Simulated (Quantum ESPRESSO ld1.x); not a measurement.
Species: the thorium ion Th3+. Configuration: [Rn] 5f1. All-electron calculation, scalar-relativistic Kohn-Sham, BLYP, spin-unpolarised, spherical densities, point nucleus. Program: ld1.x of Quantum ESPRESSO 7.5.

X-ray form factor f0, the Fourier transform of the density (f0(0) = 87):

| sin(theta)/lambda (1/angstrom) | f0 (electrons) |
|---|---|
| 0.05 | 86.052 |
| 0.1 | 83.425 |
| 0.15 | 79.663 |
| 0.2 | 75.389 |
| 0.25 | 71.099 |
| 0.3 | 67.074 |
| 0.4 | 60.081 |
| 0.5 | 54.222 |
| 0.6 | 49.124 |
| 0.8 | 40.733 |
| 1 | 34.363 |
| 1.25 | 28.224 |
| 1.5 | 23.385 |
| 2 | 17.049 |

Cost: the calculation behind this took 0.9 s of wall time on one thread of Intel Xeon at 2.6 GHz. The host was shared with other jobs, which can slow a run.
